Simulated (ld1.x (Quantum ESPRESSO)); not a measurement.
**Building the TM potential for silver (Ag) (PBE, scalar-relativistic).**

ld1.x (Quantum ESPRESSO) 7.5 was run on this input:

```
&input
   title='Ag', zed=47., rel=1, dft='PBE', iswitch=3,
   config='[Kr] 4d10 5s0 5p0',
   nld=3, rlderiv=2.40, eminld=-3.0, emaxld=5.0, deld=0.02
 /
 &inputp
   pseudotype=2, tm=.true., lloc=-1, rcloc=1.65,
   nlcc=.false.,
   file_pseudopw='Ag.UPF', file_wfcaegen='ae.wfc', file_wfcncgen='nc.wfc', file_beta='beta', file_chi='chi'
 /
3
5S  1  0   0.00   0.00  2.20  2.20  0.0
5P  2  1   0.00   0.00  2.15  2.15  0.0
4D  3  2  10.00   0.00  1.15  1.15  0.0
 &test
   configts(1)='4d10 5s0 5p0'
 /
```

Command:

```bash
ld1.x < Ag.in > Ag.out
```

The program printed (shortened: banner, matrices, multipoles, cross overlaps and the repeated all-electron block are left out):

```
Program LD1 v.7.5
     --------------------------- All-electron run ----------------------------

     Ag
     scalar relativistic calculation

     atomic number is 47.00
     dft =PBE   lsd =0 sic =0 latt =0  beta=0.20 tr2=1.0E-14
     Exchange-correlation= PBE
                           (   1   4   3   4   0   0   0)
     mesh =1237 r(mesh) =  99.46963 a.u. xmin = -7.00 dx = 0.01250
     1 Ry =  13.60569312 eV, c = 137.03599908

     n l     nl                  e(Ry)          e(Ha)          e(eV)
     1 0     1S 1( 2.00)     -1862.3559      -931.1780    -25338.6433
     2 0     2S 1( 2.00)      -274.7095      -137.3548     -3737.6135
     2 1     2P 1( 6.00)      -246.4634      -123.2317     -3353.3052
     3 0     3S 1( 2.00)       -50.8492       -25.4246      -691.8387
     3 1     3P 1( 6.00)       -41.5719       -20.7859      -565.6142
     4 0     4S 1( 2.00)        -7.5907        -3.7953      -103.2761
     4 1     4P 1( 6.00)        -4.9114        -2.4557       -66.8237
     3 2     3D 1(10.00)       -26.9438       -13.4719      -366.5891
     4 2     4D 1(10.00)        -1.1494        -0.5747       -15.6386
     5 0     5S 1( 0.00)        -0.8295        -0.4148       -11.2862
     5 1     5P 1( 0.00)        -0.4627        -0.2314        -6.2959

     final scf error:  5.4E-15 reached in  32 iterations

     Etot =  -10631.505396 Ry,   -5315.752698 Ha, -144648.999851 eV

     Ekin =   11045.094307 Ry,    5522.547153 Ha,  150276.163655 eV
     Encl =  -25671.309071 Ry,  -12835.654535 Ha, -349275.953280 eV
     Eh   =    4292.546881 Ry,    2146.273440 Ha,   58403.075573 eV
     Exc  =    -297.837513 Ry,    -148.918756 Ha,   -4052.285799 eV

     normalization and overlap integrals

     s(1S/1S) =  1.000000  <r> =   0.0311  <r2> =    0.0013  r(max) =   0.0202
     s(2S/2S) =  1.000000  <r> =   0.1349  <r2> =    0.0215  r(max) =   0.1136
     s(2P/2P) =  1.000000  <r> =   0.1177  <r2> =    0.0169  r(max) =   0.0907
     s(3S/3S) =  1.000000  <r> =   0.3685  <r2> =    0.1554  r(max) =   0.3328
     s(3P/3P) =  1.000000  <r> =   0.3676  <r2> =    0.1569  r(max) =   0.3246
     s(4S/4S) =  1.000000  <r> =   0.9126  <r2> =    0.9442  r(max) =   0.8186
     s(4P/4P) =  1.000000  <r> =   1.0016  <r2> =    1.1511  r(max) =   0.8824
     s(3D/3D) =  1.000000  <r> =   0.3458  <r2> =    0.1425  r(max) =   0.2725
     s(4D/4D) =  1.000000  <r> =   1.3872  <r2> =    2.3591  r(max) =   1.0381
     s(5S/5S) =  1.000000  <r> =   2.8277  <r2> =    9.1164  r(max) =   2.3687
     s(5P/5P) =  1.000000  <r> =   3.7088  <r2> =   15.7877  r(max) =   3.0798

     ------------------------ End of All-electron run ------------------------

     --------------------- Generating NC pseudopotential ---------------------

      Generating local potential from pseudized AE potential:
      Matching radius rcloc =   1.6500

      Local pseudo, rcloc= 1.648 Estimated cut-off energy=     9.03 Ry

      Wfc   5S  rcut= 2.225  Using Troullier-Martins method

      Wfc   5P  rcut= 2.170  Using Troullier-Martins method

      Wfc   4D  rcut= 1.162  Using Troullier-Martins method

     ------------------- End of pseudopotential generation -------------------

     Computing logarithmic derivative in   2.41361
     Computing logarithmic derivative in   2.41361
     Computing the partial wave expansion
     R is outside the sphere for l=    0 j= 0.00
     R is outside the sphere for l=    1 j= 0.00
     R is outside the sphere for l=    2 j= 0.00

     ---------------------- Testing the pseudopotential ----------------------

     Ag
     scalar relativistic calculation

     atomic number is 47.00   valence charge is 11.00
     dft =PBE   lsd =0 sic =0 latt =0  beta=0.20 tr2=1.0E-14
     mesh =1237 r(mesh) =  99.46963 xmin = -7.00 dx = 0.01250

     n l     nl             e AE (Ry)        e PS (Ry)    De AE-PS (Ry)
     3 2     4D   1(10.00)       -1.14941       -1.14940       -0.00002
     1 0     5S   1( 0.00)       -0.82952       -0.82952        0.00000
     2 1     5P   1( 0.00)       -0.46274       -0.46274       -0.00000

     eps = 3.7E-16  iter =  6

     Etot =  -10631.505396 Ry,   -5315.752698 Ha, -144648.999851 eV
     Etotps =   -73.712674 Ry,     -36.856337 Ha,   -1002.912015 eV

     Ekin =      68.037452 Ry,      34.018726 Ha,     925.696689 eV
     Encl =    -179.608576 Ry,     -89.804288 Ha,   -2443.699165 eV
     Ehrt =      65.544321 Ry,      32.772160 Ha,     891.775917 eV
     Ecxc =     -11.182398 Ry,      -5.591199 Ha,    -152.144276 eV
     Epseu=     -16.503472 Ry,      -8.251736 Ha,    -224.541179 eV

     ---------------------- End of pseudopotential test ----------------------
```

Note: ghost state, extra bound levels that the all-electron valence spectrum of the same l lacks: s at -59.8 eV. A true bound ghost makes a file unfit for plane-wave use.

Generation and configuration tests took about 1.9 s on one core of a shared server CPU.
